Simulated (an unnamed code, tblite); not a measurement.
# Redistribution: C3H8 + CH2I2 → C3H7I + CH3I

Species: C3H8 (propane) `CCC`, singlet; CH2I2 (diiodomethane) `ICI`, singlet; C3H7I (1-iodopropane) `CCCI`, singlet; CH3I (methyl iodide) `CI`, singlet. The partners trade H for I; both sit on C, so the bond types are kept.

Shapes, held fixed at every level: PBE0-D4/def2-TZVP. Flexible molecules stand in one conformer, not always the lowest. Programs: unnamed code, tblite 0.8.0. Electronic energies: no zero-point or thermal term.

```tsv
level	kind	ΔE (kJ/mol)	less CCSD(T)/def2-TZVPP	core time (sum over the molecules)
GFN2-xTB	semi-empirical	-30.8	-7.5	–
r2SCAN-D4/def2-TZVPP	meta-GGA	-23.1	+0.2	33 s
B3LYP-D4/def2-TZVPP	global hybrid	-20.9	+2.4	33 s
PBE0-D4/def2-TZVPP	global hybrid	-22.4	+0.9	20 s
wB97M-V/def2-TZVPP	range-separated hybrid	-22.9	+0.4	76 s
MP2/def2-TZVPP	perturbation theory	-21.2	+2.1	–
CCSD/def2-TZVPP	coupled cluster or CI	-23.5	-0.2	–
CCSD(T)/def2-TZVPP	coupled cluster or CI	-23.3	0.0	9.2 min
```

The highest level, CCSD(T)/def2-TZVPP, gives ΔE = -23.3 kJ/mol; the levels span -30.8 to -20.9. The column of differences is taken from that level and isn't an error. No measured value is set beside it here. For atoms past krypton def2 sets carry core potentials with scalar relativity. Correlated rows may include outer-core shells of I, which these sets cover unevenly. Core time is wall time times threads, on shared x86 and Arm servers, and rough.

Run times: 36 timed runs behind this, on 1 to 4 threads of various Arm Neoverse and Intel Xeon processors (where recorded). Of these: PBE0-D4/def2-TZVP vibrational analysis in the unnamed code (3 runs, 5 to 11 atoms), 15 s to 1.7 min each on 2 to 4 threads. Each time covers all that its run computed. Some hosts were shared with other jobs. The unnamed code was a development build.
